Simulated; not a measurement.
Reactions of FGeH5O2Si, SMILES `O[SiH](F)[O][GeH3]`.

Gas-phase electronic energies from the program, PBE0-D4/def2-TZVP geometries. CBS: MP2 limit from def2 TZ/QZ plus the TZ coupled-cluster correction, frozen cores. This one scheme is used for every species. Functionals use def2-TZVPP. For Ge outer-core shells are correlated without core-valence functions, which leaves a few kJ/mol of doubt a bond. Scalar relativity is left out up to krypton. One conformer a species, not always the lowest.

```tsv
reaction	CCSD(T)/CBS(def2) (kJ/mol)
`O[SiH](F)[O][GeH3]` → `[OH][GeH3]` + `O[Si]F`	280
`O[SiH](F)[O][GeH3]` + H₂O → `O[SiH](O)[O][GeH3]` + H–F	47
`O[SiH](F)[O][GeH3]` + CH₃OH → `CO[SiH](F)[O][GeH3]` + H₂O	-4
`O[SiH](F)[O][GeH3]` + `C1=CN1` → `[GeH3][N]1C=C1` + `O[SiH](O)F`	53
`O[SiH](F)[O][GeH3]` + `N[SiH](O)F` → `O[Si@@H](F)N[Si@@H](O)F` + `[OH][GeH3]`	57
`O[SiH](F)[O][GeH3]` + `C=C(N)O` → `C=C(N)[O][GeH3]` + `O[SiH](O)F`	?
`O[SiH](F)[O][GeH3]` → `[OH][GeH2][SiH](O)F`	?
`O[SiH](F)[O][GeH3]` + `BC1CO1` → `O[Si@@H](F)[C@@H]1CO1` + `B[O][GeH3]`	7
`O[SiH](F)[O][GeH3]` + H₂ → `O[SiH2][O][GeH3]` + H–F	?
```

Problem. Fill in the missing values. (An estimate is asked.)

Solution. The calculation gave: `O[SiH](F)[O][GeH3]` + `C=C(N)O` → `C=C(N)[O][GeH3]` + `O[SiH](O)F`: +16.2 kJ/mol; `O[SiH](F)[O][GeH3]` → `[OH][GeH2][SiH](O)F`: +144.2 kJ/mol; `O[SiH](F)[O][GeH3]` + H₂ → `O[SiH2][O][GeH3]` + H–F: +147.7 kJ/mol.

Largest T1 diagnostic: 0.015, for `O[Si]F`.

Wall-clock times of runs on species here: PBE0-D4/def2-TZVP vibrational analysis (17 runs), 0.15 s to 2.6 min each. They ran on 2 to 4 threads of various AMD EPYC, Arm Neoverse and Intel Xeon processors (where recorded), plus one NVIDIA H100 GPU for one of the runs. Some shared hosts and GPUs; development build.
